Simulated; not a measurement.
Reactions of AlH5O3Si (`O[SiH](O)[O][AlH2]`).

Isolated molecules relaxed with PBE0-D4/def2-TZVP; ΔE leaves out vibrations. CCSD(T)/CBS is the MP2 limit (def2-TZVPP, def2-QZVPP) plus CCSD(T) − MP2 in def2-TZVPP, frozen cores. This one scheme is used for every species. DFT in def2-TZVPP. No spin–orbit coupling; open shells (•) take unrestricted orbitals. For Ge, Mg outer-core shells are correlated without core-valence functions, which leaves a few kJ/mol of doubt a bond. Scalar relativity is left out up to krypton. Each species was taken in one conformer, which may not be the lowest.

| reaction | CCSD(T)/CBS(def2) (eV) |
| --- | --- |
| `O[SiH](O)[O][AlH2]` + `CC1=CN1` → `CC1=[C]([AlH2])N1` + `O[SiH](O)O` | 1.06 |
| `O[SiH](O)[O][AlH2]` + `N[Si](F)(F)F` → `O[SiH](O)N[Si](F)(F)F` + `[OH][AlH2]` | 0.60 |
| `O[SiH](O)[O][AlH2]` + `C[NH][AlH2]` → `C[N]([AlH2])[AlH2]` + `O[SiH](O)O` | ? |
| `O[SiH](O)[O][AlH2]` → `[OH][AlH2]` + `O[Si]O` | 2.84 |
| `O[SiH](O)[O][AlH2]` → `[O][AlH2]`• + `O[SiH]O`• | 6.46 |
| `O[SiH](O)[O][AlH2]` + `N[SiH](O)CCl` → `O[Si](O)(O)[O][AlH2]` + `N[SiH2]CCl` | -0.05 |
| `O[SiH](O)[O][AlH2]` + `[MgH][SH]` → `O[SiH2][O][AlH2]` + `[OH][Mg][SH]` | ? |
| `O[SiH](O)[O][AlH2]` + `O[SiH2][GeH3]` → `[AlH2][GeH3]` + `O[SiH2]O[SiH](O)O` | 0.14 |
| `O[SiH](O)[O][AlH2]` + `CC(C)S[SiH3]` → `O[SiH](O)S[SiH3]` + `CC(C)[O][AlH2]` | ? |
| `O[SiH](O)[O][AlH2]` → `O[SiH2][Al]([OH])[OH]` | 1.23 |

Q: Fill in the missing values. (Best estimate.)

A: The calculation gave: `O[SiH](O)[O][AlH2]` + `C[NH][AlH2]` → `C[N]([AlH2])[AlH2]` + `O[SiH](O)O`: +0.80 eV; `O[SiH](O)[O][AlH2]` + `[MgH][SH]` → `O[SiH2][O][AlH2]` + `[OH][Mg][SH]`: -0.02 eV; `O[SiH](O)[O][AlH2]` + `CC(C)S[SiH3]` → `O[SiH](O)S[SiH3]` + `CC(C)[O][AlH2]`: +1.05 eV.

Largest T1 diagnostic: 0.018, for `[O][AlH2]`•.

Wall times of runs on species here (4 to 15 atoms): PBE0-D4/def2-TZVPP single point (25 runs), 0.6 to 16 s each on 2 to 4 threads, plus one NVIDIA H100 GPU for 3 of the runs; PBE0-D4/def2-TZVP vibrational analysis (19 runs), 12 s to 6 min each on 2 to 4 threads, plus one NVIDIA H100 GPU for one of the runs. They ran on various AMD EPYC, Arm Neoverse and Intel Xeon processors (where recorded). Some hosts and some GPUs were shared, so the times are rough. The program was a development build.
